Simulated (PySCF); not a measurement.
Lowest triplet excitation (TDA) (eV) of eight silicon and germanium compounds: TDA-PBE beside TDA-M06-2X, computed with PySCF for isolated molecules in the bases named; differences from unrounded values. The eight are the first of their class met in an unordered collection, after screening for sound electronic states; none was chosen by its value. Each molecule has one DFT geometry for both levels.

| molecule | basis | TDA-M06-2X | TDA-PBE | difference |
|---|---|---|---|---|
| B(Cl)(GeH3)2 (BClGe₂H₆), SMILES Cl[B]([GeH3])[GeH3] | def2-SVPD | 2.70 | [?] | [?] |
| C2H6GeO2, SMILES C=C[O][GeH2][OH] | def2-SVPD | 4.49 | [?] | [?] |
| GeH₄O₄, SMILES [OH][Ge]([OH])([OH])[OH] | def2-SVPD | 7.48 | 5.84 | -1.64 |
| C2H6O2Si, SMILES C1[SiH](O)CO1 | def2-SVPD | 6.20 | [?] | [?] |
| C4H7ClSi, SMILES CC([SiH3])=C=CCl | def2-SVPD | 4.27 | 3.79 | -0.48 |
| C₄H₁₀Si₂, SMILES C=C[SiH2]/C=C/[SiH3] | def2-SVPD | 4.35 | 4.03 | -0.32 |
| H6O3Si2, SMILES O[SiH2][SiH](O)O | def2-SVPD | 5.67 | 4.96 | -0.72 |
| BF2H3O2Si, SMILES OB([SiH](F)F)O | def2-SVPD | 5.56 | 4.92 | -0.63 |

**Question.** Fill in the missing entries. (Estimate from the structure and the level; the computed values follow.)

**Answer.** 
- C2H6O2Si, SMILES C1[SiH](O)CO1, TDA-PBE: 4.78
- C2H6O2Si, SMILES C1[SiH](O)CO1, difference: -1.41
- C2H6GeO2, SMILES C=C[O][GeH2][OH], TDA-PBE: 4.18
- C2H6GeO2, SMILES C=C[O][GeH2][OH], difference: -0.31
- B(Cl)(GeH3)2 (BClGe₂H₆), SMILES Cl[B]([GeH3])[GeH3], TDA-PBE: 2.51
- B(Cl)(GeH3)2 (BClGe₂H₆), SMILES Cl[B]([GeH3])[GeH3], difference: -0.18

TDA-PBE lies below TDA-M06-2X in 8 and above it in 0 of the eight; the mean signed difference is -0.71 and the largest -1.64 eV.
